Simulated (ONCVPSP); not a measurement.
**Logarithmic derivatives: bismuth, ONCV**

bismuth, optimised norm-conserving Vanderbilt (ONCV), made with ONCVPSP 4.0.1 (PBE, fully relativistic). Core [Xe] 4f14 5d10, reference 6s2 6p3. Waves: 6s: rc 1.80 bohr, ncon 4, nbas 8, qcut 3.3 1/bohr, 2 projectors, debl 4 Ha; 6p: rc 2.30 bohr, ncon 5, nbas 8, qcut 4.1 1/bohr, 1 projector; d scattering state at 0.06 Ha: rc 2.55 bohr, ncon 3, nbas 6, qcut 3.1 1/bohr, 1 projector. Local part: polynomial inside 1.70 bohr (lpopt 2, dvloc0 0 Ha). Core correction: Teter function, fcfact 5.75, rcfact 1.75.

Open shells are filled in proportion to 2j + 1.

The phase is arctan(r·R′/R) of the radial function R(r), unwrapped; energies in Ha, scanned from -2 to 5 Ha. A pole is an energy at which the radial function vanishes at the test radius. The pseudo phase is shifted by a multiple of π to meet the all-electron one at the reference energy, and phase errors are pseudo minus all-electron; the curves can meet again beyond the range given. Levels narrower than the energy grid can be missing from the lists of poles.

Q: For each channel, where are the poles, and over which energies does the pseudopotential scatter like the atom?

A:

| channel | radius (bohr) | reference energy (Ha) | poles, all-electron | poles, pseudo | unbroken range about the reference energy with phases within 0.05 rad | phase error 1 Ha above the reference energy (rad) |
| --- | --- | --- | --- | --- | --- | --- |
| s | 1.83 | -0.53 | 2.58 | 2.56, 3.87 | below 3.8 | -0.002 |
| p3/2 | 2.33 | -0.15 | 1.68 | 1.05, 2.87 | below 0.8 | -0.061 |
| p1/2 | 2.33 | -0.22 | 1.20 | 1.00, 3.05 | below 1.2 | -0.022 |
| d5/2 | 2.58 | 0.06 | -0.88, 2.42 | 0.89, 3.91 | -0.4 to 0.2 | -0.551 |
| d3/2 | 2.58 | 0.06 | -1.00, 2.31 | 1.00, 3.90 | -0.5 to 0.3 | -0.397 |

Note: no bound ghost flagged; GHOST(+) flagged for s at 105.0 eV.

Phases in the s channel:

| E (Ha) | all-electron | pseudo |
| --- | --- | --- |
| -1.98 | 0.934 | 0.924 |
| -1.80 | 0.847 | 0.836 |
| -1.62 | 0.731 | 0.721 |
| -1.44 | 0.577 | 0.568 |
| -1.26 | 0.372 | 0.365 |
| -1.08 | 0.113 | 0.108 |
| -0.90 | -0.180 | -0.183 |
| -0.72 | -0.464 | -0.464 |
| -0.54 | -0.701 | -0.701 |
| -0.36 | -0.883 | -0.884 |
| -0.18 | -1.020 | -1.021 |
| 0.00 | -1.123 | -1.124 |
| 0.18 | -1.202 | -1.204 |
| 0.36 | -1.264 | -1.266 |
| 0.54 | -1.315 | -1.317 |
| 0.72 | -1.356 | -1.358 |
| 0.90 | -1.390 | -1.393 |
| 1.08 | -1.420 | -1.422 |
| 1.26 | -1.445 | -1.448 |
| 1.44 | -1.468 | -1.470 |
| 1.62 | -1.488 | -1.490 |
| 1.80 | -1.506 | -1.509 |
| 1.98 | -1.523 | -1.525 |
| 2.16 | -1.538 | -1.540 |
| 2.34 | -1.553 | -1.555 |
| 2.52 | -1.567 | -1.568 |
| 2.70 | -1.580 | -1.581 |
| 2.88 | -1.592 | -1.593 |
| 3.06 | -1.605 | -1.606 |
| 3.24 | -1.617 | -1.618 |
| 3.42 | -1.630 | -1.630 |
| 3.60 | -1.642 | -1.643 |
| 3.78 | -1.655 | -1.661 |
| 3.96 | -1.669 | -4.799 |
| 4.14 | -1.683 | -4.816 |
| 4.32 | -1.698 | -4.830 |
| 4.50 | -1.715 | -4.845 |
| 4.68 | -1.733 | -4.860 |
| 4.86 | -1.753 | -4.877 |

The ONCVPSP run behind this needed 4.9 s (wall time) on one thread (processor not recorded).
